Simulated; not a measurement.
Program: an electronic-structure code. Geometries: PBE0-D4/def2-TZVP. ΔE: electronic, gas phase. CCSD(T)/CBS is the MP2 limit (def2-TZVPP, def2-QZVPP) plus CCSD(T) − MP2 in def2-TZVPP, frozen cores. This one scheme is used for every species. One conformer a species, not always the lowest.

Reaction (ligand exchange at the Si–N bond): `N[SiH2]N` + `N=C(F)S` → `N=C(F)S[SiH2]N` + NH₃

```json
{"species": "`N[SiH2]N`", "CCSD(T)/CBS(def2) energy (Eh)": "-402.15462"}
{"species": "`N=C(F)S`", "CCSD(T)/CBS(def2) energy (Eh)": "-591.49692"}
{"species": "`N=C(F)S[SiH2]N`", "CCSD(T)/CBS(def2) energy (Eh)": "-937.14555"}
{"species": "NH₃", "CCSD(T)/CBS(def2) energy (Eh)": "-56.50880"}
```

Q: Work out ΔE.

A: ΔE = (-937.14555) + (-56.50880) − (-402.15462) − (-591.49692) = -0.00281 Eh = -1.8 kcal/mol.

Largest T1 diagnostic among the species: 0.014.

The D4 term adds −1.5 kcal/mol with B3LYP and −0.9 kcal/mol with PBE0; it sums over pairs of atoms, weighted by their polarisabilities, and B3LYP, whose exchange is more repulsive, gets the larger term. Leaving LDA and LC-ωPBE aside and taking each functional with its dispersion term where it has one, the values, not all of them listed here, spread over 3.3 kcal/mol, from revPBE-D4 to CAM-B3LYP-D4. LDA lies +1.0 kcal/mol from PBE without D4.

B3LYP here is the variant with VWN-RPA as its local correlation; programs differ in this.

Wall times of runs on species here (4 to 11 atoms): revPBE-D4/def2-TZVPP single point (4 runs), 0.56 to 3.9 s each; PBE0-D4/def2-TZVP vibrational analysis (4 runs), 7.5 s to 6.3 min each. They ran on 2 to 4 threads of AMD EPYC 7R13 or AMD EPYC 7R43 (where recorded). Some hosts were shared with other jobs. The program was a development build.
